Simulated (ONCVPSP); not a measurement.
Cutoff test, francium, ONCV

Fr, optimised norm-conserving Vanderbilt (ONCV), made with ONCVPSP 4.0.1 (LDA (Perdew-Wang 92), scalar-relativistic). Core [Xe] 4f14 5d10 6s2, reference 6p6 7s1. Waves: 7s: rc 4.00 bohr, ncon 4, nbas 8, qcut 1.3 1/bohr, 2 projectors, debl 2.8 Ha; 6p: rc 3.35 bohr, ncon 3, nbas 8, qcut 5 1/bohr, 2 projectors, debl 1.4 Ha; d scattering state at 0.03 Ha: rc 3.95 bohr, ncon 4, nbas 8, qcut 2.1 1/bohr, 1 projector. Local part: polynomial inside 2.45 bohr (lpopt 5, dvloc0 0 Ha). Core correction: Teter function, fcfact 4, rcfact 1.25.

In the d channel the program set the typed energies aside and used 0.050 Ha.

For each optimised wave give the share of its norm inside rc, the residual kinetic energy above qcut (Ha) and the cutoffs (Ha) for errors of 10, 1, 0.1 and 0.01 mHa per electron.

```tsv
wave	norm inside rc	residual KE	10 mHa	1 mHa	0.1 mHa	0.01 mHa
7s	0.241	1.7e-03	0.4	1.0	4.6	9.3
s projector 2	0.183	8.1e-01	9.4	14.2	17.2	22.2
6p	0.906	2.7e-09	2.3	4.4	7.2	8.8
p projector 2	0.278	6.0e-09	2.8	6.7	8.6	9.9
d projector 1	0.150	6.2e-04	1.2	2.0	5.2	13.7
```

The occupied waves need 4.4 Ha and 7.2 Ha for 1 and 0.1 mHa. The cutoffs count occupied waves only; projector 2 of the s channel, the hardest unoccupied one, needs 14 Ha at the loose tolerance. Note: no bound ghost flagged; GHOST(+) flagged for s at 10.7 eV, s at 85.8 eV. 1 of 4 tests not solved or not reliable.

Time and hardware: the ONCVPSP run behind this took 6 s on one thread (processor not recorded).
